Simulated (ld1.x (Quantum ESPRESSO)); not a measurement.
**Building the TM potential for Bi (Wu–Cohen, fully relativistic).**

ld1.x (Quantum ESPRESSO) 7.5 input, shortened:

```
&input
   title='Bi', zed=83., rel=2, dft='WC', iswitch=3,
   config='[Xe] 4f14 5d10 6s1.5 6p3.5', rel_dist='average'
 /
 &inputp
   pseudotype=2, tm=.true., lloc=0,
   nlcc=.true., new_core_ps=.true.
 /
4
6P  2  1   3.50   0.00  2.50  2.50  0.0
5D  3  2  10.00   0.00  1.70  1.70  0.0
4F  4  3  14.00   0.00  0.55  0.55  0.0
6S  1  0   1.50   0.00  1.65  1.65  0.0
 &test
   configts(1)='4f14 5d10 6s1.5 6p3.5'
 /
```

Open shells are filled in proportion to 2j + 1 (rel_dist='average').

All-electron outer shells of the reference configuration (Wu–Cohen, scalar-relativistic, ld1.x):

| shell | level (eV) | outermost node (bohr) | outermost maximum (bohr) |
| --- | --- | --- | --- |
| 5s | -158.68 | 0.44 | 0.77 |
| 4f | -153.50 | – | 0.34 |
| 5p | -96.69 | 0.48 | 0.86 |
| 5d | -27.85 | 0.51 | 1.03 |
| 6s | -15.06 | 0.98 | 1.86 |
| 6p | -4.94 | 1.14 | 2.44 |

Is a potential produced?

No. ld1.x (Quantum ESPRESSO) 7.5 stopped with "run_pseudo: Errors in PS-KS equation": the pseudo-atom solver did not find the valence states with the expected number of nodes, which is the usual sign of a ghost state. Before that it printed "Warning: n=4, l=3 expected 0 nodes, found 1".

The calculation behind this lasted 0.76 s of wall time on one thread (processor not recorded).
